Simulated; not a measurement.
Starting geometry of a relaxation: LiO3, start arrangement: tetrahedron, atoms in the order Li-O-O-O.

```xyz
4

Li     0.0000     0.0000     0.9776
O      0.9291     0.0000    -0.3259
O     -0.4646     0.8046    -0.3259
O     -0.4646    -0.8046    -0.3259
```
Charge 0, spin multiplicity 2.

The numbers are results of B3LYP (VWN5)-D3(BJ)/def2-TZVP, unrestricted, not measurements.

After 21 energy evaluations the energy has fallen by 88.0 kcal/mol and the atoms rearrange to a network that is planar, 5 bonds (1 Li with 3 neighbours, 2 O with 2 neighbours, 1 O with 3 neighbours). Against the start: Newly counted as bonds: O2–O3 (1.61 → 1.35 Å), O3–O4 (1.61 → 1.35 Å). The end point (C2v): minimum.

Final geometry:
```xyz
4

Li     0.1858    -0.3437     1.2224
O      0.9623     0.5765    -0.1685
O     -0.1351     0.2498    -0.8879
O     -1.0132    -0.4826    -0.1661
```

At the end point <S²> = 0.75. The multiplicity was held at 2; other spin states were not compared, and one may lie lower. Bonds are judged by distance (1.2 times the sum of covalent radii); by this measure the longer contact from Li to the central O, across the four-ring, counts as a bond.
